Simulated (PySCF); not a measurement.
**NMR parameters of TiMe2(OMe)2**

TiMe2(OMe)2, C4H12O2Ti.

Geometry:
```tsv
atom	x (Å)	y (Å)	z (Å)
Ti1	0.277	0.153	0.195
C2	0.277	0.634	2.209
H3	-0.709	0.444	2.666
H4	0.524	1.703	2.328
H5	1.034	0.023	2.729
C6	2.173	0.600	-0.507
H7	2.268	0.362	-1.580
H8	2.914	0.007	0.055
H9	2.378	1.674	-0.362
O10	-0.879	1.199	-0.619
C11	-1.927	1.733	-1.343
H12	-1.880	1.421	-2.402
H13	-1.897	2.836	-1.312
H14	-2.901	1.408	-0.935
O15	0.045	-1.583	0.056
C16	-0.356	-2.877	-0.217
H17	0.445	-3.433	-0.733
H18	-1.253	-2.892	-0.861
H19	-0.596	-3.416	0.717
```

GIAO calculations in PySCF 2.14.0 with density-fitted response routines on the PBE0-D3(BJ)/def2-SVP structure: isolated species, non-relativistic, equivalent atoms averaged; basis pcSseg-1 (pcSseg-2 on Ti).

Problem. Give the isotropic shieldings (ppm) with B3LYP, PBE, PBE0.

Solution. 
| atoms | environment | B3LYP | PBE | PBE0 |
| --- | --- | --- | --- | --- |
| Ti1 | Ti bonded to 2 C, 2 O | -948 | -979 | -895 |
| O10/O15 | oxygen bonded to C, Ti | 54.6 | 44.6 | 66.9 |
| C11/C16 | carbon bonded to O, 3 H | 113.4 | 112.4 | 119.4 |
| C2/C6 | carbon bonded to Ti, 3 H | 130.2 | 133.3 | 135.8 |
| H12/H13/H14/H17/H18/H19 | hydrogen on a carbon bonded to O | 27.04 | 26.68 | 26.97 |
| H3/H4/H5/H7/H8/H9 | hydrogen on a carbon bonded to Ti | 30.54 | 30.23 | 30.44 |
| HOMO–LUMO gap (eV) | – | 5.73 | 3.69 | 6.27 |

Problem. And the chemical shifts, against references computed in the same way?

Solution. 
| atoms | nucleus, reference | B3LYP | PBE | PBE0 |
| --- | --- | --- | --- | --- |
| Ti1 | $^{49}$Ti, TiCl4 | -53 | -8 | -45 |
| O10/O15 | $^{17}$O, H2O | 279.4 | 290.0 | 267.7 |
| C11/C16 | $^{13}$C, TMS | 65.8 | 67.6 | 65.0 |
| C2/C6 | $^{13}$C, TMS | 49.0 | 46.7 | 48.6 |
| H12/H13/H14/H17/H18/H19 | $^{1}$H, TMS | 4.35 | 4.51 | 4.30 |
| H3/H4/H5/H7/H8/H9 | $^{1}$H, TMS | 0.84 | 0.97 | 0.83 |

Problem. Which part of the shielding of Ti1 depends on the functional?

Solution. Diamagnetic: B3LYP 1614, PBE 1615, PBE0 1613 ppm; paramagnetic: B3LYP -2562, PBE -2594, PBE0 -2508 ppm. The diamagnetic part, set mainly by inner electrons, hardly moves; the paramagnetic part goes with low-lying magnetically allowed excitations and carries the spread.

Problem. What couplings does PBE/pcJ-1 (pcSseg-1 on Ti) (without the spin–dipole term) give?

Solution. $^{1}J$(C11,H12) = 134.0, $^{1}J$(C2,H3) = 117.6, $^{1}J$(O10,C11) = 20.4, $^{2}J$(H3,H4) = -11.4, $^{2}J$(H12,H13) = -11.1, $^{2}J$(O10,H12) = -2.8 Hz (averaged over equivalent pairs; isotopes $^{13}$C, $^{1}$H, $^{17}$O).

Unscaled 17O shifts of doubly bonded oxygen tend to come out too high, by tens of ppm or more. Experimental scales use liquid or dissolved standards, which lie at an offset from isolated H2O (liquid H2O: subtract about 36 ppm).

Wall time of the runs with 19 atoms in the input: B3LYP/pcSseg-1 Ti:pcSseg-2 NMR shielding, 1.9 min; PBE0/pcSseg-1 Ti:pcSseg-2 NMR shielding, 2.9 min; PBE/pcSseg-1 Ti:pcSseg-2 NMR shielding, 2.9 min; PBE/pcJ-1 Ti:pcSseg-1 indirect spin-spin coupling, 3.2 min. They ran on one thread of Intel Xeon at 2.5 GHz. This isn't a like-for-like benchmark. The hosts were shared with other jobs, which can slow a run.
